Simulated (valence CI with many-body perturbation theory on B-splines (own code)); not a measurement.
# E1 transitions of Lv12+

Level of theory: relativistic CI+MBPT: four valence electrons over a frozen Dirac-Fock core [Rn] 5f14, a basis of 9 s, 9 p, 10 d, 8 f, 5 g, 3 h, 1 i functions for each j, with the one-electron correlation potential Σ1 (screened to all orders), the two-electron term Σ2, the three-electron term Σ3, Breit, model QED; selected single and double excitations, second order for the rest, scaled by the run's own slope (own B-spline code, finite nucleus).

No measured spectrum was set against this ion. As an estimate, terms of the open shell hold to 2 to 4 % of their energy, and close levels can change places. Core correlation moves these levels by up to 16000 cm⁻¹, and in measured spectra 5 to 20 % of such shifts remained as error; rates that hang on mixing are uncertain with them. The list stops below the first excitations out of the core. The start configuration was taken from a lighter ion of the sequence.

Lines 51 to 64 of 64 in falling wavelength, among levels below 375770 cm⁻¹, chosen from the strongest by gf and those to the six lowest levels. Wavelengths and rates use the calculated energies, so an error of 3000 cm⁻¹ moves a line at 42.48 nm by 1.3 % and its rate by three times that or more. Electric multipoles are in the length gauge, E1 and E2 with the static RPA response of the core. Weak lines are less certain than strong ones. Lines between different terms over intervals too small for the method are left out, as are lines whose strength nearly cancels. The highest levels of a list are the least certain.

Levels are named by their leading jj configuration (3d3/2^4 stands for four electrons in 3d with j = 3/2), which in mixed levels can hold well under half, so a name can repeat and another be missing. Letters in brackets count levels of one name in rising energy.

| λ vac (nm) | Upper | Lower | A (s⁻¹) | S (a.u.) with core polarisation | S without |
| --- | --- | --- | --- | --- | --- |
| 42.48 | (6d3/2^3 7p1/2) J=2 | (6d3/2^2 6d5/2^2) J=3 [b] | 8.86e+05 | 1.67e-04 | 2.07e-04 |
| 41.54 | (6d3/2^3 7p1/2) J=2 | (6d3/2^2 6d5/2^2) J=1 | 6.41e+07 | 1.13e-02 | 1.62e-02 |
| 40.81 | (6d3/2^3 7p1/2) J=1 | (6d3/2^2 6d5/2^2) J=2 [b] | 1.14e+08 | 1.15e-02 | 1.64e-02 |
| 40.15 | (6d3/2^3 7p1/2) J=2 | (6d3/2^2 6d5/2^2) J=3 [a] | 1.94e+06 | 3.09e-04 | 4.23e-04 |
| 39.77 | (6d3/2^3 7p1/2) J=1 | (6d3/2^2 6d5/2^2) J=1 | 3.71e+06 | 3.46e-04 | 5.44e-04 |
| 39.46 | (6d3/2^3 7p1/2) J=2 | (6d3/2^2 6d5/2^2) J=2 [a] | 3.05e+06 | 4.62e-04 | 7.15e-04 |
| 37.86 | (6d3/2^3 7p1/2) J=1 | (6d3/2^2 6d5/2^2) J=2 [a] | 2.91e+07 | 2.34e-03 | 3.23e-03 |
| 37.77 | (6d3/2^3 7p1/2) J=1 | (6d3/2^2 6d5/2^2) J=0 [a] | 9.97e+06 | 7.96e-04 | 1.01e-03 |
| 33.95 | (6d3/2^3 7p1/2) J=2 | (6d3/2^3 6d5/2) J=3 | 2.69e+07 | 2.60e-03 | 3.66e-03 |
| 33.46 | (6d3/2^3 7p1/2) J=2 | (6d3/2^3 6d5/2) J=2 | 5.26e+05 | 4.86e-05 | 8.59e-05 |
| 32.30 | (6d3/2^3 7p1/2) J=1 | (6d3/2^3 6d5/2) J=2 | 7.51e+07 | 3.75e-03 | 4.89e-03 |
| 31.80 | (6d3/2^3 7p1/2) J=2 | (6d3/2^3 6d5/2) J=1 | 3.21e+07 | 2.55e-03 | 3.62e-03 |
| 30.75 | (6d3/2^3 7p1/2) J=1 | (6d3/2^3 6d5/2) J=1 | 4.50e+07 | 1.94e-03 | 2.60e-03 |
| 26.69 | (6d3/2^3 7p1/2) J=1 | (6d3/2^4) J=0 | 2.27e+10 | 6.39e-01 | 8.76e-01 |

Cost: the run behind this took 5.8 min of wall time on one thread of Intel Xeon at 2.3 GHz. The host was shared, so the time is rough.
